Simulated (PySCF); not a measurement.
A PySCF script (with the pyscf-properties extension) for the NMR shieldings of `[SiH2]([C@H](C)[GeH2][C]#N)Cl`, C3H8ClGeNSi, on a GFN2-xTB geometry:

```python
import basis_set_exchange as bse
import numpy as np
from pyscf import gto, dft
from pyscf.prop import nmr

atoms = """
C    -0.205605   -1.336193    1.032604
C    -0.606255   -0.470085   -0.159664
Si   -1.383809    1.182199    0.387575
Cl   -1.782675    2.220070   -1.290806
Ge    0.975478   -0.155469   -1.324025
C     2.277380    0.805601   -0.298043
N     3.042296    1.368376    0.342149
H     0.204428   -2.291495    0.702724
H     0.553638   -0.834927    1.632548
H    -1.063278   -1.536407    1.672689
H    -1.339428   -1.014917   -0.763109
H    -0.448927    1.947435    1.207724
H    -2.637284    0.919380    1.092941
H     1.664105   -1.447677   -1.691017
H     0.745522    0.652098   -2.566202
"""
names = dict.fromkeys(["C", "Si", "Cl", "Ge", "N", "H"], "pcSseg-1")
basis = {el: gto.basis.parse(bse.get_basis(n, elements=[el], fmt="nwchem")) for el, n in names.items()}
mol = gto.M(atom=atoms, basis=basis, charge=0, verbose=0)
mf = dft.RKS(mol, xc="PBE0")
mf.grids.level = 2
mf.grids.alignment = dft.numint.BLKSIZE   # the property module wants whole blocks of grid points
mf.conv_tol = 1e-9
mf.kernel()

calc = nmr.RKS(mf)   # GIAO
C = mf.mo_coeff
Co = C[:, mf.mo_occ > 0]
resp = mf.gen_response(singlet=True, hermi=2)
def vind(x):   # induced exchange potential for any number of trial vectors
    d = np.einsum("pi,xij,qj->xpq", C, 2 * x.reshape(-1, C.shape[1], Co.shape[1]), Co, optimize=True)
    return np.einsum("xpq,pi,qj->xij", resp(d - d.transpose(0, 2, 1)), C, Co, optimize=True).ravel()
mo1, _ = nmr.rhf.solve_mo1(calc, with_cphf=vind)
sigma = calc.kernel(mo1)
for i, s in enumerate(sigma):   # ppm
    print("%2d %-2s %9.2f" % (i, mol.atom_pure_symbol(i), np.trace(s) / 3))
```

**Question.** What are the results?

**Answer.** 
```
 0 C     175.68
 1 C     172.94
 2 Si    361.83
 3 Cl    990.76
 4 Ge   1513.91
 5 C      65.75
 6 N    -100.45
 7 H      30.15
 8 H      30.37
 9 H      30.35
10 H      30.69
11 H      26.48
12 H      26.51
13 H      27.36
14 H      26.96
```

These numbers come from an equivalent density-fitted implementation of the same equations, which agrees with the script to about 0.01 ppm for H and up to a few tenths of a ppm for heavy atoms, so last digits may differ.

Relativistic effects, spin–orbit coupling among them, are left out; they matter for Ge and for the light atoms bonded to it.

Size and cost of the density-fitted run: 197 basis functions, 50 s wall time on 1 thread of an Intel Xeon Platinum 8488C, shared host; peak memory 0.95 GiB.
